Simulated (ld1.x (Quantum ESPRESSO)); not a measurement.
# Building the PAW potential for ytterbium (Yb) (PBE, scalar-relativistic).

Input for ld1.x (Quantum ESPRESSO) 7.5:

```
&input
   title='Yb', zed=70., rel=1, dft='PBE', iswitch=3,
   config='[Xe] 4f14 5d0 6s1 6p0',
   nld=4, rlderiv=5.15, eminld=-3.0, emaxld=5.0, deld=0.02
 /
 &inputp
   pseudotype=3, lpaw=.true., tm=.true., lloc=-1, rcloc=3.15,
   nlcc=.true., new_core_ps=.true., rcore=1.00,
   which_augfun='BESSEL', rmatch_augfun=0.65,
   file_pseudopw='Yb.UPF', file_wfcaegen='ae.wfc', file_wfcncgen='nc.wfc', file_beta='beta', file_chi='chi', file_wfcusgen='us.wfc'
 /
8
6S  1  0   1.00   0.00  3.00  3.70  0.0
6S  1  0   0.00  -0.15  3.00  3.70  0.0
6P  2  1   0.00   0.00  3.80  4.75  0.0
6P  2  1   0.00   4.85  3.80  4.75  0.0
5D  3  2   0.00   0.00  2.35  2.80  0.0
5D  3  2   0.00   2.10  2.35  2.80  0.0
4F  4  3  14.00   0.00  0.95  1.10  0.0
4F  4  3   0.00   0.10  0.95  1.10  0.0
 &test
   configts(1)='4f14 5d0 6s1 6p0'
 /
```

Command:

```bash
ld1.x < Yb.in > Yb.out
```

Output (shortened: banner, matrices, multipoles, cross overlaps and the repeated all-electron block are left out):

```
Program LD1 v.7.5
     --------------------------- All-electron run ----------------------------

     Yb
     scalar relativistic calculation

     atomic number is 70.00
     dft =PBE   lsd =0 sic =0 latt =0  beta=0.20 tr2=1.0E-14
     Exchange-correlation= PBE
                           (   1   4   3   4   0   0   0)
     mesh =1269 r(mesh) =  99.63413 a.u. xmin = -7.00 dx = 0.01250
     1 Ry =  13.60569312 eV, c = 137.03599908

     n l     nl                  e(Ry)          e(Ha)          e(eV)
     1 0     1S 1( 2.00)     -4501.9811     -2250.9905    -61252.5730
     2 0     2S 1( 2.00)      -763.1497      -381.5749    -10383.1812
     2 1     2P 1( 6.00)      -672.5834      -336.2917     -9150.9628
     3 0     3S 1( 2.00)      -172.3927       -86.1963     -2345.5219
     3 1     3P 1( 6.00)      -145.0970       -72.5485     -1974.1458
     4 0     4S 1( 2.00)       -34.3105       -17.1553      -466.8186
     4 1     4P 1( 6.00)       -25.3537       -12.6769      -344.9551
     3 2     3D 1(10.00)      -111.8909       -55.9454     -1522.3526
     5 0     5S 1( 2.00)        -4.5371        -2.2686       -61.7305
     5 1     5P 1( 6.00)        -2.5148        -1.2574       -34.2158
     4 2     4D 1(10.00)       -13.5711        -6.7855      -184.6440
     4 3     4F 1(14.00)        -0.7159        -0.3580        -9.7407
     5 2     5D 1( 0.00)        -0.4747        -0.2374        -6.4587
     6 0     6S 1( 1.00)        -0.6817        -0.3408        -9.2744
     6 1     6P 1( 0.00)        -0.4064        -0.2032        -5.5297

     final scf error:  5.1E-15 reached in  43 iterations

     Etot =  -28119.138079 Ry,  -14059.569039 Ha, -382580.363581 eV

     Ekin =   30647.764843 Ry,   15323.882422 Ha,  416984.083362 eV
     Encl =  -69189.645969 Ry,  -34594.822984 Ha, -941373.090342 eV
     Eh   =   11008.011523 Ry,    5504.005762 Ha,  149771.626680 eV
     Exc  =    -585.268476 Ry,    -292.634238 Ha,   -7962.983281 eV

     normalization and overlap integrals

     s(1S/1S) =  1.000000  <r> =   0.0197  <r2> =    0.0005  r(max) =   0.0123
     s(2S/2S) =  1.000000  <r> =   0.0833  <r2> =    0.0082  r(max) =   0.0708
     s(2P/2P) =  1.000000  <r> =   0.0741  <r2> =    0.0067  r(max) =   0.0572
     s(3S/3S) =  1.000000  <r> =   0.2167  <r2> =    0.0537  r(max) =   0.1997
     s(3P/3P) =  1.000000  <r> =   0.2162  <r2> =    0.0542  r(max) =   0.1972
     s(4S/4S) =  1.000000  <r> =   0.4879  <r2> =    0.2688  r(max) =   0.4557
     s(4P/4P) =  1.000000  <r> =   0.5183  <r2> =    0.3057  r(max) =   0.4790
     s(3D/3D) =  1.000000  <r> =   0.1961  <r2> =    0.0451  r(max) =   0.1595
     s(5S/5S) =  1.000000  <r> =   1.2081  <r2> =    1.6460  r(max) =   1.0661
     s(5P/5P) =  1.000000  <r> =   1.4473  <r2> =    2.3921  r(max) =   1.2386
     s(4D/4D) =  1.000000  <r> =   0.5601  <r2> =    0.3644  r(max) =   0.4912
     s(4F/4F) =  1.000000  <r> =   0.7861  <r2> =    0.8607  r(max) =   0.4851
     s(5D/5D) =  1.000000  <r> =   2.8126  <r2> =    9.7017  r(max) =   1.9670
     s(6S/6S) =  1.000000  <r> =   3.5435  <r2> =   14.1724  r(max) =   3.0465
     s(6P/6P) =  1.000000  <r> =   4.6853  <r2> =   24.7785  r(max) =   4.0613

     ------------------------ End of All-electron run ------------------------

     --------------------- Generating PAW atomic setup --------------------

      Generating local potential from pseudized AE potential:
      Matching radius rcloc =   3.1500

      Local pseudo, rcloc= 3.163 Estimated cut-off energy=     2.30 Ry

      Computing core charge for nlcc:

       r > 1.00 : true rho core
      Core charge pseudized with two Bessel functions
      Integrated core pseudo-charge :  16.37
      Wfc-us  6S rcutus= 3.675  Estimated cut-off energy=     3.52 Ry
      Wfc-us  6S rcutus= 3.675  Estimated cut-off energy=     4.88 Ry
      Wfc-us  6P rcutus= 4.719  Estimated cut-off energy=     3.48 Ry
      Wfc-us  6P rcutus= 4.719  Estimated cut-off energy=     4.08 Ry
      Wfc-us  5D rcutus= 2.791  Estimated cut-off energy=    14.59 Ry
      Wfc-us  5D rcutus= 2.791  Estimated cut-off energy=    13.16 Ry
      Wfc-us  4F rcutus= 1.107  Estimated cut-off energy=   129.21 Ry
      Wfc-us  4F rcutus= 1.107  Estimated cut-off energy=   139.11 Ry

     Required augmentation: BESSEL   radius:    0.650000
     Suggested rho cutoff for augmentation: 360.62 Ry

     Estimated PAW energy = -782.575236 Ryd

     ------------------- End of pseudopotential generation -------------------

     Computing logarithmic derivative in   5.11805
     Computing logarithmic derivative in   5.11805
     Computing the partial wave expansion
     R is outside the sphere for l=    0 j= 0.00
     R is outside the sphere for l=    0 j= 0.00
     R is outside the sphere for l=    1 j= 0.00
     R is outside the sphere for l=    1 j= 0.00
     R is outside the sphere for l=    2 j= 0.00
     R is outside the sphere for l=    2 j= 0.00
     R is outside the sphere for l=    3 j= 0.00
     R is outside the sphere for l=    3 j= 0.00

     ---------------------- Testing the pseudopotential ----------------------

     Yb
     scalar relativistic calculation

     atomic number is 70.00   valence charge is 16.00
     dft = SLA  PW   PBX  PBC   lsd =0 sic =0 latt =0  beta=0.20 tr2=1.0E-14
     mesh =1269 r(mesh) =  99.63413 xmin = -7.00 dx = 0.01250

     n l     nl             e AE (Ry)        e PS (Ry)    De AE-PS (Ry)
     4 3     4F   1(14.00)       -0.71593       -0.71605        0.00012
     3 2     5D   1( 0.00)       -0.47471       -0.47475        0.00005
     1 0     6S   1( 1.00)       -0.68165       -0.68169        0.00003
     2 1     6P   1( 0.00)       -0.40642       -0.40645        0.00003

     eps = 2.7E-15  iter =  8

     Etot =  -28119.138079 Ry,  -14059.569039 Ha, -382580.363581 eV
     Etotps =  -782.575248 Ry,    -391.287624 Ha,  -10647.478676 eV

     Ekin =     738.238649 Ry,     369.119324 Ha,   10044.248505 eV
     Encl =   -1182.948790 Ry,    -591.474395 Ha,  -16094.838221 eV
     Ehrt =     247.403173 Ry,     123.701587 Ha,    3366.091652 eV
     Ecxc =    -585.268280 Ry,    -292.634140 Ha,   -7962.980612 eV
     (Ecc =     -29.413219 Ry,     -14.706610 Ha,    -400.187234 eV)

     ---------------------- End of pseudopotential test ----------------------
```

Note: ghost state, extra bound levels that the all-electron valence spectrum of the same l lacks: p at -641.8 eV. A true bound ghost makes a file unfit for plane-wave use.

Generation and configuration tests took about 3.5 s on one core of a shared server CPU.
